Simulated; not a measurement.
Values are calculated unless marked as measured or tabulated.
Polarisability of the radium ion Ra8+, [Hg], at imaginary frequency. Level of theory: scalar-relativistic Kohn-Sham, LB94 model potential, spin-polarised, spherical densities, finite nucleus; Fermi nuclear charge, rms radius 5.7211 fm (a radial shooting solver on a logarithmic mesh with Libxc functionals). Response by self-consistent Sternheimer equations with the Hartree and adiabatic LDA kernel, the relativistic mass of each level held fixed and spin-orbit coupling left out.

| w (hartree) | alpha1(iw) (bohr^3) | alpha2(iw) (bohr^5) |
|---|---|---|
| 0.00266 | 3.040 | 3.946 |
| 0.0143 | 3.040 | 3.945 |
| 0.0360 | 3.038 | 3.944 |
| 0.0697 | 3.031 | 3.941 |
| 0.118 | 3.013 | 3.934 |
| 0.186 | 2.975 | 3.917 |
| 0.280 | 2.899 | 3.881 |
| 0.413 | 2.756 | 3.808 |
| 0.605 | 2.515 | 3.665 |
| 0.892 | 2.158 | 3.392 |
| 1.35 | 1.712 | 2.909 |
| 2.12 | 1.234 | 2.181 |
| 3.59 | 0.7538 | 1.333 |
| 6.94 | 0.3307 | 0.5882 |
| 17.5 | 0.08586 | 0.1331 |

Static values: alpha1 = 3.040 bohr^3 (0.4505 angstrom^3; uncoupled 5.361), alpha2 = 3.946 bohr^5, alpha3 = 13.29 bohr^7. C6 = 11.91, C8 = 92.19, triple-dipole C9 = 24.23 atomic units. One-pole (London) frequency 4 C6 / (3 alpha1^2) = 1.718 hartree, against 4.857 for minus the highest occupied eigenvalue.

The calculation behind this needed 3.2 s of wall time on one thread (processor not recorded).
